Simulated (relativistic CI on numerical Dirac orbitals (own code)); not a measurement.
## Energy levels of Lr¹⁷⁺

Computed by Dirac-Coulomb-Breit CI, separate exchange-only KLI orbitals for each configuration, QED by a radiative potential, unscaled Slater integrals (own radial code, finite nucleus).

Configuration list (outside the closed core [Xe] 4f14 5d10): 5f6.6s2, 5f5.6s2.6p, 5f8, 5f6.6s.6p, 5f7.6s, 5f5.6s2.7s, 5f5.6s2.7p, 5f5.6s2.8s, 5f4.6s2.7s2, 5f3.6s2.6p.7s2, 5f4.6s.6p.7s2, 5f3.6s2.7s2.7p, 5f3.6s2.7s2.8s. Double excitations out of closed p, d and f shells are left out; levels of such configurations are missing from the list, as are those of other unlisted configurations, and high levels can miss mixing partners.

The lowest level is 5f6.6s2 5D_0, with 41 % of that term; Hund's rules for 5f6.6s2 give 7F with J = 0, of which the calculation keeps J, while another term leads.

| No. | Configuration | Term | J | E (cm⁻¹) | % | Next component (%) | Lifetime (s) |
| --- | --- | --- | --- | --- | --- | --- | --- |
| 1 | 5f6.6s2 | 5D | 0 | 0.0 | 41 | 26 3P |  |
| 2 | 5f5(4G°).6p | 5H | 3 | 6146.2 | 35 | 32 7I |  |
| 3 | 5f6.6s2 | 5D | 1 | 14138.6 | 41 | 40 7F | 6.69e-03 |
| 4 | 5f5(6H°).6p | 5G | 2 | 17156.0 | 36 | 21 3F |  |
| 5 | 5f5(6H°).6p | 7I | 4 | 23576.1 | 45 | 26 5H | 3.44e-03 |
| 6 | 5f6.6s2 | 7F | 2 | 24340.6 | 43 | 20 5D | 1.36e-02 |
| 7 | 5f5(6H°).6p | 5G | 3 | 24950.7 | 21 | 15 7I | 8.43e-03 |
| 8 | 5f5(6F°).6p | 7G | 2 | 29415.6 | 25 | 20 5F | 8.91e-03 |
| 9 | 5f5(6F°).6p | 7G | 1 | 30309.8 | 45 | 34 5F |  |
| 10 | 5f6.6s2 | 7F | 3 | 31425.6 | 45 | 10 5D | 2.20e-02 |
| 11 | 5f5(6H°).6p | 7I | 5 | 34386.8 | 35 | 14 5I | 1.06e-02 |
| 12 | 5f6.6s2 | 7F | 4 | 36717.5 | 32 | 10 5f5.6s2.6p 5G |  |
| 13 | 5f5(6H°).6p | 5G | 3 | 38426.7 | 27 | 13 7G | 2.39e-03 |
| 14 | 5f6.6s2 | 5G | 6 | 39512.0 | 21 | 17 7F |  |
| 15 | 5f6.6s2 | 7F | 5 | 40815.3 | 33 | 17 5G |  |
| 16 | 5f6.6s2 | 7F | 0 | 41166.0 | 57 | 27 3P | 8.71e-04 |
| 17 | 5f5(6H°).6p | 5I | 6 | 41481.7 | 19 | 19 7I | 5.21e-02 |
| 18 | 5f5(6H°).6p | 5G | 4 | 43520.0 | 21 | 19 5f6.6s2 7F | 2.54e-03 |
| 19 | 5f5(2L°).6p | 3M | 8 | 43706.2 | 22 | 15 5N |  |
| 20 | 5f5(6H°).6p | 5I | 7 | 45381.1 | 17 | 14 3K | 3.74e-01 |
| 21 | 5f5.6s2.6p | 5D | 2 | 45942.5 | 12 | 11 5G | 2.06e-03 |
| 22 | 5f6.6s2 | 7F | 3 | 49170.7 | 23 | 11 5f5.6s2.6p 5D |  |
| 23 | 5f5(6F°).6p | 5D | 1 | 49732.0 | 23 | 17 5f6.6s2 7F | 4.06e-03 |
| 24 | 5f5(6H°).6p | 5G | 4 | 50797.5 | 18 | 17 7G | 6.17e-03 |
| 25 | 5f6.6s2 | 7F | 6 | 51679.4 | 21 | 18 5L | 9.26e-03 |
| 26 | 5f6.6s2 | 3F | 2 | 53699.8 | 20 | 12 5G | 1.91e-03 |
| 27 | 5f6.6s2 | 7F | 5 | 53783.1 | 21 | 10 5f5.6s2.6p 5G |  |
| 28 | 5f6.6s2 | 7F | 1 | 55720.7 | 24 | 19 5D | 1.22e-03 |
| 29 | 5f5(4G°).6p | 5H | 3 | 56014.8 | 11 | 11 3G | 1.20e-03 |
| 30 | 5f5(6F°).6p | 5D | 0 | 56662.5 | 44 | 35 7F |  |
| 31 | 5f5(6H°).6p | 5H | 5 | 56676.5 | 14 | 12 3I | 2.82e-03 |
| 32 | 5f5(6F°).6p | 7G | 2 | 56854.0 | 18 | 13 5G | 2.23e-03 |
| 33 | 5f5(4M°).6p | 3L | 7 | 57725.8 | 19 | 14 3I | 5.66e-02 |
| 34 | 5f6.6s2 | 3G | 3 | 58750.0 | 11 | 10 5f5.6s2.6p 3G | 1.29e-03 |
| 35 | 5f5(4K°).6p | 5L | 6 | 60091.1 | 17 | 14 3K | 3.34e-03 |
| 36 | 5f5(6F°).6p | 7D | 4 | 60691.6 | 16 | 14 5D | 7.97e-03 |
| 37 | 5f5(6H°).6p | 5H | 6 | 61018.0 | 16 | 10 5L | 5.74e-03 |
| 38 | 5f5(4L°).6p | 5M | 7 | 61332.9 | 18 | 11 3L | 4.19e-03 |
| 39 | 5f5(4F°).6p | 5G | 2 | 61481.8 | 25 | 11 5D | 1.82e-03 |
| 40 | 5f5(6F°).6p | 5G | 5 | 61823.6 | 18 | 13 7G | 2.74e-03 |
| 41 | 5f5(4M°).6p | 5N | 8 | 61872.7 | 22 | 21 5I | 4.03e-03 |
| 42 | 5f6.6s2 | 3H | 4 | 62703.4 | 13 | 12 5H | 2.31e-03 |
| 43 | 5f5(4I°).6p | 5K | 5 | 63087.6 | 17 | 15 3I | 2.23e-03 |
| 44 | 5f6.6s2 | 5L | 7 | 64104.4 | 23 | 14 3K | 5.06e-03 |
| 45 | 5f5(2P°).6p | 3D | 1 | 64451.7 | 35 | 14 7G | 1.41e-03 |
| 46 | 5f5(4I°).6p | 3H | 4 | 65864.6 | 22 | 11 3G | 2.20e-03 |
| 47 | 5f5(6F°).6p | 5G | 6 | 66452.4 | 18 | 14 3H | 8.17e-03 |
| 48 | 5f6.6s2 | 5D | 2 | 66484.3 | 17 | 12 7F | 1.30e-03 |
| 49 | 5f5.6s2.6p | 5D | 3 | 66765.1 | 14 | 11 3D | 2.90e-03 |
| 50 | 5f5(6P°).6p | 7D | 1 | 66951.0 | 37 | 22 5P | 5.90e-03 |
| 51 | 5f5.6s2.6p | 5F | 5 | 67775.5 | 11 | 10 5f6.6s2 5H | 4.96e-03 |
| 52 | 5f6.6s2 | 5D | 2 | 68037.1 | 28 | 17 5G | 2.41e-03 |
| 53 | 5f5(4G°).6p | 5H | 4 | 69226.8 | 19 | 14 5I | 1.43e-03 |
| 54 | 5f5(4M°).6p | 5N | 9 | 69860.7 | 31 | 21 5M | 3.34e-03 |
| 55 | 5f6.6s2 | 5L | 8 | 70209.1 | 18 | 10 5f5.6s2.6p 5M | 1.46e-02 |
| 56 | 5f5(6F°).6p | 5F | 5 | 71762.3 | 19 | 17 7D | 3.18e-03 |
| 57 | 5f6.6s2 | 5L | 6 | 72141.0 | 19 | 18 7F | 3.12e-03 |
| 58 | 5f5(6H°).6p | 5H | 7 | 72416.0 | 19 | 18 3L | 5.85e-03 |
| 59 | 5f6.6s2 | 5D | 0 | 72421.8 | 46 | 20 5f5.6s2.6p 3P | 3.01e-03 |
| 60 | 5f6.6s2 | 5D | 3 | 72723.7 | 28 | 14 5F | 2.53e-03 |
| 61 | 5f6.6s2 | 3M | 10 | 73427.9 | 23 | 19 5L | 3.21e+00 |
| 62 | 5f5(4G°).6p | 5H | 5 | 74299.5 | 16 | 15 5I | 4.20e-03 |
| 63 | 5f6.6s2 | 5G | 3 | 74380.7 | 12 | 12 5f5.6s2.6p 5H | 1.26e-03 |
| 64 | 5f6.6s2 | 5L | 9 | 74748.1 | 21 | 15 3M | 5.80e-02 |
| 65 | 5f6.6s2 | 5G | 4 | 75172.5 | 17 | 17 5H | 9.65e-03 |
| 66 | 5f6.6s2 | 3H | 5 | 75551.8 | 11 | 11 5f5.6s2.6p 3I | 2.68e-03 |
| 67 | 5f5(4L°).6p | 3K | 6 | 76159.1 | 19 | 14 5L | 3.65e-03 |
| 68 | 5f5(4L°).6p | 5M | 8 | 76547.9 | 16 | 16 5f6.6s2 5L | 3.65e-03 |
| 69 | 5f6.6s2 | 5L | 7 | 76669.9 | 17 | 14 5f5.6s2.6p 3L | 6.34e-03 |
| 70 | 5f5.6s2.6p | 5G | 2 | 76748.0 | 14 | 13 5D | 9.44e-04 |

Energies count from the lowest computed level; lifetimes are radiative, by E1, M1, E2, M2, E3 decay to levels of this space only; some are left blank where a channel outside the calculation adds to the decay or the decay crosses a small, uncertain gap. Percentages are summed over parent terms; the parents shown are those of the largest component, closed shells are left out there.

The mean weight of the leading LS term, summed over parents, in these 70 levels is 24 %, and that of the leading jj configuration (from the same eigenvectors) 53 %, so jj coupling describes them better and the LS labels are nominal.

At this charge transitions that keep the count of f electrons are usually good to a few per cent. Terms inside the open d or f shell come out 10 to 20 % too wide with unscaled integrals. Levels that differ in their count of f electrons can be misplaced by several ten thousand cm⁻¹, since the correlation energy of f electrons is missing or only estimated; rates across such gaps can be off by orders of magnitude.

LS names give the leading component of a level, which can be under half, so a name can repeat, a term be missing and a line seem to break the LS rules.

The calculation behind this took 17 s on one thread of Arm Neoverse V1. The host was shared, so the time is rough.
